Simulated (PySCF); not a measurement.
Choosing a molecule for a target property.

Each SMILES stands for a single optimised conformer of the isolated species, non-relativistic unless stated. Electronic properties by PySCF.

Dipoles, sizes and rotational constants follow the conformer. The torsions of the flexible species, by atom-mapped SMILES:
- `[CH3:1][c:2]1[cH:3][cH:4][cH:5][c:6]([SH:7])[c:8]1[CH3:9]`: H–S7–C6–C5 -145°
- `[OH:1][c:2]1[cH:3][cH:4][cH:5][cH:6][c:7]1[F:8]`: H–O1–C2–C3 180°
- `[cH:1]1[cH:2][s:3][c:4](-[c:5]2[cH:6][cH:7][s:8][cH:9]2)[cH:10]1`: S3–C4–C5–C6 0°
- `[CH3:1][CH2:2][CH2:3][N:4]([CH2:5][CH3:6])[NH:7][SiH3:8]`: C1–C2–C3–N4 -59°, C2–C3–N4–C5 159°, C3–N4–C5–C6 62°, C3–N4–N7–Si8 113°
- `[CH3:1][CH2:2][C@@:3]1([CH:4]([F:5])[F:6])[CH2:7][CH2:8][NH:9]1`: C1–C2–C3–C4 68°, C2–C3–C4–F5 -179°

Question: Wanted: HOMO energy above -6.34 eV (PBE0/pcSseg-1) and dipole moment above 0.9 D (PBE0/pcSseg-1), at GFN2-xTB geometries. Which candidate meets both?
A. `Cl[SiH](Cl)Cl`
B. `c1csc(-c2ccsc2)c1`
C. `Oc1ccccc1F`
D. `CCCN(CC)N[SiH3]`
E. `Cc1cccc(S)c1C`

Answer: D. Computed values:
```csv
species,HOMO energy,dipole moment
Cl[SiH](Cl)Cl,-9.54 eV,1.01 D
Oc1ccccc1F,-6.77 eV,0.73 D
Cc1cccc(S)c1C,-6.41 eV,1.89 D
CCCN(CC)N[SiH3],-6.28 eV,1.49 D
c1csc(-c2ccsc2)c1,-6.11 eV,0.38 D
```

Question: Wanted: HOMO–LUMO gap between 5.6 eV and 6.7 eV (PBE0/pcSseg-1) and smallest rotational constant below 1.2 GHz (GFN2-xTB), at GFN2-xTB geometries. Which candidate meets both?
A. `C1N[C@@](C1)(C(F)F)CC`
B. `CCCN(CC)N[SiH3]`
C. `Oc1ccccc1F`
D. `c1csc(-c2ccsc2)c1`
E. `c1(c(C)c(ccc1)S)C`

Answer: E. Computed values:
```
              species  HOMO–LUMO gap  smallest rotational constant
    c1csc(-c2ccsc2)c1        4.95 eV                     0.488 GHz
    c1(c(C)c(ccc1)S)C        6.17 eV                     0.780 GHz
           Oc1ccccc1F        6.41 eV                     1.344 GHz
      CCCN(CC)N[SiH3]        7.03 eV                     0.859 GHz
C1N[C@@](C1)(C(F)F)CC        8.19 eV                     1.142 GHz
```

Timing: 6 timed runs behind this (PBE0/pcSseg-1 NMR shielding; inputs of 5 to 24 atoms) took 4.6 to 65 s of wall time each (median 36 s), on one thread of Arm Neoverse V1 or Intel Xeon Platinum 8375C (where recorded). Some hosts were shared, so the times are rough.
